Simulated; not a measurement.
iminoborane (H₂BN), singlet, geometry from GFN2-xTB; CCSD/6-31G* in the program.

A correct input:

Here is a job for the program.
Input:
```yaml
crystal:
  periodic: [false, false, false]
  atoms:
    - {symbol: B, position_ang: [0.69743449, 0.01758553, 0.01585591]}
    - {symbol: N, position_ang: [-0.54198802, -0.01075454, -0.01043728]}
    - {symbol: H, position_ang: [1.83680038, 0.04037551, 0.03791482]}
    - {symbol: H, position_ang: [-1.53005672, -0.05302143, -0.04413341]}
basis:
  gaussian:
    orbitals: 6-31G*
magnetization: {spin_polarized: false}
correlation: {method: ccsd}
```

It converges to -80.54610 Eh.

Edit:
```diff
   gaussian:
-    orbitals: 6-31G*
+  orbitals: 6-31G*
 magnetization: {spin_polarized: false}
```

Q: What happens when this is run?

A: The block under gaussian lost its indent. The program stops before any SCF cycle: `Error: YAML parse error: error: line 9 column 11: 'gaussian:' is empty; name the basis at 'orbitals', or remove the key`.

Edit:
```diff
   atoms:
-    - {symbol: B, position_ang: [0.69743449, 0.01758553, 0.01585591]}
+    - {symbol: B, position: [0.69743449, 0.01758553, 0.01585591]}
```

Q: What happens when this is run?

A: position was typed without its unit. The program stops before any SCF cycle: `Error: invalid value for 'crystal.atoms': an atom of a molecule in open space has symbol and position_ang alone`.

Edit:
```diff
 magnetization: {spin_polarized: false}
-correlation: {method: ccsd}
+correlation: {method: ccsdt_}
```

Q: What does the program do after this edit?

A: The method is typed in another program's spelling. The program stops before any SCF cycle: `Error: YAML parse error: error: line 12 column 23: unknown variant 'ccsdt_', expected one of mp2, rpa, ccsd, ccsd_t, bccd, bccd_t, ccsdt, ccsdt_q, ccsdt_q_b, ccsdtq, fci, sc_nevpt2, fic_nevpt4_sd, fic_mrcisd_q, fic_mrcisd_q_relaxed`.
